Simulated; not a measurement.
Gas-phase electronic energies from the program, PBE0-D4/def2-TZVP geometries. CCSD(T)/CBS adds triple-zeta CCSD(T) − MP2 to the extrapolated MP2 energy (def2 sets, frozen cores). Functionals use def2-TZVPP. B3LYP here is the variant with VWN-RPA as its local correlation; programs differ in this. HSE06 is defined as in plane-wave codes. For Ga, Se outer-core shells are correlated without core-valence functions, which leaves a few kJ/mol of doubt a bond. Scalar relativity is left out up to krypton. One conformer a species, not always the lowest.

Consider the formal exchange of groups at a Ga–S bond: `C[S][GaH][Cl]` + `NC[Se][SiH3]` → `[SiH3][Se][GaH][Cl]` + `CSCN`.

```csv
level,ΔE (kJ/mol),difference from CCSD(T)/CBS
LDA (SPW92),-24.0,1.9
B3LYP-D4,-24.3,1.6
BHLYP-D4,-27.7,-1.8
revPBE,-28.8,-2.9
HSE06,-29.0,-3.1
MP2/def2-SVP,-22.0,3.9
MP2/def2-TZVPP,-22.9,3.0
MP2/def2-QZVPP,-25.0,0.9
SCS-MP2/def2-QZVPP,-24.9,1.0
HF/CBS(def2),-34.3,-8.4
CCSD(T)/CBS,-25.9,0
```

Largest T1 diagnostic among the species: 0.012.

At CCSD(T), def2-SVP lies +5.0 kJ/mol from the extrapolated value and def2-TZVPP +3.2 kJ/mol. In def2-TZVPP, CCSD(T) changes the Hartree–Fock value by +10.6 kJ/mol (the triples alone add +1.2 kJ/mol) and MP2 changes it by +10.4 kJ/mol. The D4 term adds +3.4 kJ/mol with B3LYP and +1.8 kJ/mol with PBE0; it sums over pairs of atoms, weighted by their polarisabilities, and B3LYP, whose exchange is more repulsive, gets the larger term.

CCSD(T)/CBS has its own doubt, a few kJ/mol and more with outer-core shells, so smaller differences from it don't rank the levels.

Wall times of runs on species here (8 to 11 atoms): BHLYP-D4/def2-TZVPP single point (4 runs), 3.6 to 9 s each on 2 to 4 threads; PBE0-D4/def2-TZVP vibrational analysis (4 runs), 2.1 to 3.2 min each on 2 to 4 threads, plus one NVIDIA H100 GPU for one of the runs. They ran on various AMD EPYC and Arm Neoverse processors (where recorded). Some hosts and some GPUs were shared, so the times are rough. The program was a development build.
